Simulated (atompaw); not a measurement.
# Logarithmic derivatives: Sn (Z = 50), PAW (atompaw)

Sn (Z = 50), PAW, made with atompaw 4.2.0.5 (LDA (PW92), non-relativistic). Core [Kr], reference 4d10 5s2 5p2. Waves: 5s (bound): rc 2.65 bohr; 5s channel at 0.35 Ry: rc 2.65 bohr; 5p (bound): rc 2.65 bohr; 5p channel at 1.6 Ry: rc 2.65 bohr; 4d (bound): rc 2.65 bohr; 4d channel at 0.55 Ry: rc 2.65 bohr. Local part: bessel scheme, radius 1.85 bohr. Core correction: smooth core density matched at 2.50 bohr. Augmentation charge: besselshape compensation charge, radius 2.25 bohr; PAW radius 2.65 bohr; waves and projectors: custom polynom2 7 10 vanderbiltortho.

The phase is arctan(r·u′/u) with u = r·R(r), unwrapped; energies in Ry, scanned from -4 to 5 Ry. A pole is an energy at which the radial function vanishes at the test radius. The pseudo phase is shifted by a multiple of π to meet the all-electron one at the reference energy, and phase errors are pseudo minus all-electron; the curves can meet again beyond the range given. Levels narrower than the energy grid can be missing from the lists of poles.

For each channel, where are the poles, and over which energies does the pseudopotential scatter like the atom?

```csv
channel,radius (bohr),reference energy (Ry),"poles, all-electron","poles, pseudo",unbroken range about the reference energy with phases within 0.05 rad,phase error 1 Ry above the reference energy (rad)
s,2.67,-0.74,0.62,"0.62, 3.59",below 2.6,-0.000
p,2.67,-0.29,1.68,1.68,below 4.3,-0.000
d,2.67,-2.01,"-1.95, 3.76",-1.95,below 1.2,+0.009
```

Phases in the d channel:

```csv
E (Ry),all-electron,pseudo
-4.00,1.378,1.388
-3.76,1.371,1.381
-3.52,1.362,1.373
-3.28,1.353,1.364
-3.04,1.341,1.352
-2.80,1.325,1.336
-2.56,1.300,1.312
-2.32,1.243,1.258
-2.08,0.504,0.547
-1.84,-1.704,-1.697
-1.60,-1.780,-1.772
-1.36,-1.817,-1.808
-1.12,-1.846,-1.837
-0.88,-1.876,-1.868
-0.64,-1.910,-1.902
-0.40,-1.952,-1.944
-0.16,-2.005,-1.999
0.08,-2.078,-2.074
0.32,-2.183,-2.182
0.56,-2.348,-2.348
0.80,-2.623,-2.618
1.04,-3.067,-3.038
1.28,-3.594,-3.529
1.52,-3.989,-3.911
1.76,-4.227,-4.150
2.00,-4.372,-4.298
2.24,-4.467,-4.395
2.48,-4.533,-4.463
2.72,-4.583,-4.512
2.96,-4.622,-4.550
3.20,-4.654,-4.580
3.44,-4.681,-4.604
3.68,-4.705,-4.624
3.92,-4.726,-4.641
4.16,-4.747,-4.656
4.40,-4.766,-4.669
4.64,-4.786,-4.680
4.88,-4.806,-4.690
```

Timing: the atompaw run behind this needed 0.64 s (wall time) on one thread (processor not recorded).
